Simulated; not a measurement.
Ts+, 116 electrons, occupied as [Rn] 5f14 6d10 7s2 7p4 (not the ground configuration). All-electron calculation, scalar-relativistic Kohn-Sham, PBE, spin-unpolarised, spherical densities, finite nucleus; Fermi nuclear charge, rms radius 6.12 fm (estimated from 0.836 A^(1/3) + 0.57 fm). Program: a radial shooting solver on a logarithmic mesh with Libxc functionals.

Normalised radial functions P(r) = r R(r), r in bohr:

r,5f,6p,7s
0.000689,0.0000,0.0047,0.0680
0.001105,0.0000,0.0095,0.0816
0.001771,0.0000,0.0190,0.0924
0.002839,0.0000,0.0374,0.0944
0.004552,0.0000,0.0714,0.0779
0.007297,0.0003,0.1285,0.0313
0.0117,0.0014,0.2070,-0.0470
0.01876,0.0071,0.2677,-0.1215
0.03007,0.0321,0.2001,-0.0996
0.04821,0.1242,-0.0977,0.0755
0.07667,0.3680,-0.3602,0.1731
0.1229,0.7469,0.0311,-0.1124
0.1971,0.7143,0.4796,-0.1646
0.3159,-0.3600,-0.3977,0.3212
0.5065,-1.3971,-0.3497,-0.1670
0.812,-1.0063,1.0784,-0.3405
1.302,-0.2573,0.8561,0.6829
2.087,-0.0204,0.1542,0.7596
3.346,-0.0003,0.0057,0.2153
5.364,0.0000,0.0000,0.0153
8.6,0.0000,0.0000,0.0001

5f: eigenvalue -148.53 eV, 1 radial node at r = 0.279 bohr, <r> = 0.625 bohr, 90 % of the charge inside 0.930 bohr. 6p: eigenvalue -111.42 eV, 4 radial nodes at r = 0.0425, 0.120, 0.268, 0.566 bohr, <r> = 1.02 bohr, 90 % of the charge inside 1.45 bohr. 7s: eigenvalue -32.644 eV, 6 radial nodes at r = 0.00898, 0.0406, 0.107, 0.230, 0.462, 0.960 bohr, <r> = 1.85 bohr, 90 % of the charge inside 2.64 bohr.

The run behind this took 0.15 s of wall time on one thread (processor not recorded).
